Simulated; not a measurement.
`NC[SiH2][AlH2]` + `[OH][AlH2]` → `[AlH2][O][SiH2][AlH2]` + CH₃NH₂  (ligand exchange at the Si–C bond)

Program: an electronic-structure code. Geometries: PBE0-D4/def2-TZVP. ΔE: electronic, gas phase. CCSD(T)/CBS is the MP2 limit (def2-TZVPP, def2-QZVPP) plus CCSD(T) − MP2 in def2-TZVPP, frozen cores. This one scheme is used for every species. DFT in def2-TZVPP. B3LYP here is the variant with VWN-RPA as its local correlation; programs differ in this. Each species was taken in one conformer, which may not be the lowest.

CCSD(T)/CBS gives -110.9 kJ/mol.

**Question.** Another level gave -111.4 kJ/mol. Which?
A. HF/def2-TZVPP
B. PBE/def2-TZVPP
C. MP2/def2-TZVPP
D. B3LYP-D4/def2-TZVPP

**Answer.** C. MP2/def2-TZVPP -111.4, PBE -97.5, B3LYP-D4 -115.5, HF/def2-TZVPP -139.7 kJ/mol.

Largest T1 diagnostic among the species: 0.013.

In def2-TZVPP, CCSD(T) changes the Hartree–Fock value by +28.6 kJ/mol (the triples alone add +4.2 kJ/mol) and MP2 changes it by +28.3 kJ/mol. From PBE to PBE0 (25 % exact exchange), in def2-TZVPP and without D4, ΔE moves by −7.0 kJ/mol.

CCSD(T)/CBS has its own doubt, a few kJ/mol and more with outer-core shells, so smaller differences from it don't rank the levels.

Wall-clock times of runs on species here (5 to 12 atoms): PBE0-D4/def2-TZVPP single point (4 runs), 0.7 to 4.2 s each; CCSD(T)/def2-TZVPP single point (4 runs), 2.9 s to 6.9 min each. They ran on 2 to 4 threads of Arm Neoverse V2 (where recorded). Some hosts were shared, and the program was a development build.
